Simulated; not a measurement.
Reactions of `[CH3][Ge]([NH2])([F])[Cl]`.

Isolated molecules relaxed with PBE0-D4/def2-TZVP; ΔE leaves out vibrations. CCSD(T)/CBS adds triple-zeta CCSD(T) − MP2 to the extrapolated MP2 energy (def2 sets, frozen cores). This one scheme is used for every species, atoms too. No spin–orbit coupling; open shells (•) take unrestricted orbitals. Spin–orbit coupling would lower the free atoms: a little for C, Cl, F; clearly for Ge. Bonds to Ge are less sure, by a few kJ/mol each and by 10 to 20 or more in all where they break to atoms, as the def2 sets lack core-valence functions. Scalar relativity is left out up to krypton. One conformer a species, not always the lowest.

Q: Order these by ΔE at CCSD(T)/CBS, lowest first. (Estimate.)
A. `[CH3][Ge]([NH2])([F])[Cl]` + H₂ → `[CH3][GeH]([NH2])[Cl]` + H–F
B. `[CH3][Ge]([NH2])([F])[Cl]` + CH₄ → `[CH3][Ge]([CH3])([F])[Cl]` + NH₃
C. `[CH3][Ge]([NH2])([F])[Cl]` + H₂O → `[CH3][Ge]([OH])([F])[Cl]` + NH₃
D. `[CH3][Ge]([NH2])([F])[Cl]` + `[O]1[SiH2][GeH2]1` → `[CH3][GeH]1[O][SiH2]1` + `[NH2][GeH]([F])[Cl]`
E. `[CH3][Ge]([NH2])([F])[Cl]` + CH₃OH → `C[O][Ge]([CH3])([NH2])[F]` + HCl
F. `[CH3][Ge]([NH2])([F])[Cl]` → C• + Cl• + F• + Ge• + 5 H• + N•
G. `[CH3][Ge]([NH2])([F])[Cl]` + `O[SiH2]N[SiH2]Cl` → `CO[SiH2]N[SiH2]Cl` + `[NH2][GeH]([F])[Cl]`

A: C (-0.25 eV), D (+0.11 eV), B (+0.24 eV), E (+0.34 eV), A (+0.53 eV), G (+1.09 eV), F (+36.69 eV).

Largest T1 diagnostic: 0.014, for `[O]1[SiH2][GeH2]1`.

Wall-clock times of runs on species here: PBE0-D4/def2-TZVP vibrational analysis (13 runs), 0.15 s to 5 min each. They ran on 2 to 4 threads of various AMD EPYC and Arm Neoverse processors (where recorded), plus one NVIDIA H100 GPU for one of the runs. Some shared hosts and GPUs; development build.
